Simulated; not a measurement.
Dy3+, configuration [Xe] 4f9. All-electron calculation, scalar-relativistic Kohn-Sham, PBE, spin-polarised, spherical densities, point nucleus; open shells are filled with parallel spins first (spin-orbit coupling, left out, can overturn this in heavy ions). Program: a radial shooting solver on a logarithmic mesh with Libxc functionals.

Normalised radial functions P(r) = r R(r), r in bohr:

r	5s up	5d down
0.002096	0.0835	0.0000
0.002796	0.1018	0.0000
0.003759	0.1224	0.0001
0.005014	0.1424	0.0002
0.006688	0.1591	0.0005
0.008991	0.1676	0.0011
0.01199	0.1596	0.0023
0.01599	0.1263	0.0050
0.0215	0.0574	0.0105
0.02868	-0.0439	0.0209
0.03825	-0.1617	0.0397
0.05143	-0.2534	0.0720
0.0686	-0.2453	0.1177
0.09149	-0.0891	0.1709
0.123	0.1849	0.2091
0.1641	0.3779	0.1891
0.2188	0.2660	0.0758
0.2942	-0.1791	-0.1225
0.3924	-0.5478	-0.2933
0.5233	-0.3856	-0.3017
0.698	0.2821	-0.0890
0.9385	0.9192	0.2690
1.252	1.0289	0.5894
1.669	0.6979	0.7437
2.245	0.2908	0.6793
2.994	0.0743	0.4656
3.993	0.0100	0.2231
5.368	0.0005	0.0643
7.16	0.0000	0.0104

5s up: eigenvalue -79.233 eV, 4 radial nodes at r = 0.0256, 0.101, 0.265, 0.626 bohr, <r> = 1.27 bohr, 90 % of the charge inside 1.82 bohr. 5d down (empty): eigenvalue -24.475 eV, 2 radial nodes at r = 0.247, 0.756 bohr, <r> = 2.14 bohr, 90 % of the charge inside 3.24 bohr.

Timing: the run behind this took 0.29 s of wall time on one thread (processor not recorded).
